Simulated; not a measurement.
The actinium ion Ac2.25+, configuration [Ne] 3s2 3p(up 3, down 2.75) 3d10 4s2 4p6 4d10 4f14 5s2 5p6 5d10 6s2 6p6 7s1 (fractional occupations, a model configuration).

All-electron calculation, scalar-relativistic Kohn-Sham, PBEsol, spin-polarised, spherical densities, point nucleus; open shells are filled with parallel spins first (spin-orbit coupling, left out, can overturn this in heavy ions). Program: a radial shooting solver on a logarithmic mesh with Libxc functionals.

Energy parts (eV):
total: -698231.90
kinetic: 811332.92
electron-nucleus: -1757431.42
Hartree: 259751.04
exchange-correlation: -11884.44

Orbitals (lengths in bohr, moments of r in powers of bohr):
| orbital | occ. | eigenvalue (eV) | <r^2> |
|---|---|---|---|
| 1s up | 1 | -107140.1 | 0.0002868 |
| 1s down | 1 | -107139.1 | 0.0002868 |
| 2s up | 1 | -19813.56 | 0.004305 |
| 2s down | 1 | -19812.95 | 0.004305 |
| 2p up | 3 | -16639.85 | 0.003791 |
| 2p down | 3 | -16638.97 | 0.003791 |
| 3s up | 1 | -4966.101 | 0.02756 |
| 3s down | 1 | -4964.665 | 0.02756 |
| 3p up | 3 | -4077.379 | 0.02922 |
| 3p down | 2.75 | -4075.952 | 0.02922 |
| 3d up | 5 | -3269.788 | 0.02426 |
| 3d down | 5 | -3268.577 | 0.02426 |
| 4s up | 1 | -1250.680 | 0.1282 |
| 4s down | 1 | -1250.443 | 0.1282 |
| 4p up | 3 | -959.6058 | 0.1486 |
| 4p down | 3 | -959.3917 | 0.1487 |
| 4d up | 5 | -654.2545 | 0.1629 |
| 4d down | 5 | -654.1079 | 0.1630 |
| 4f up | 7 | -326.0449 | 0.1665 |
| 4f down | 7 | -325.7549 | 0.1667 |
| 5s up | 1 | -283.4179 | 0.5652 |
| 5s down | 1 | -283.3446 | 0.5653 |
| 5p up | 3 | -195.1613 | 0.7197 |
| 5p down | 3 | -195.0914 | 0.7197 |
| 5d up | 5 | -99.4767 | 1.032 |
| 5d down | 5 | -99.4117 | 1.032 |
| 6s up | 1 | -58.2490 | 2.775 |
| 6s down | 1 | -58.1509 | 2.765 |
| 6p up | 3 | -37.0464 | 4.123 |
| 6p down | 3 | -36.8467 | 4.066 |
| 7s up | 1 | -16.9814 | 14.11 |
| 7s down | 0 | -16.0229 | 13.88 |

The highest occupied level is 7s up at -16.981 eV. The density falls to 0.001 e/bohr^3 at r = 4.46 bohr. Summed over all electrons, <r^2> = 65.59 bohr^2, which gives a Langevin (diamagnetic) susceptibility term of -51.9 x 10^-6 cm^3/mol. Spin moment in Bohr magnetons: 1.25.

The calculation behind this took 0.27 s on one thread (processor not recorded).
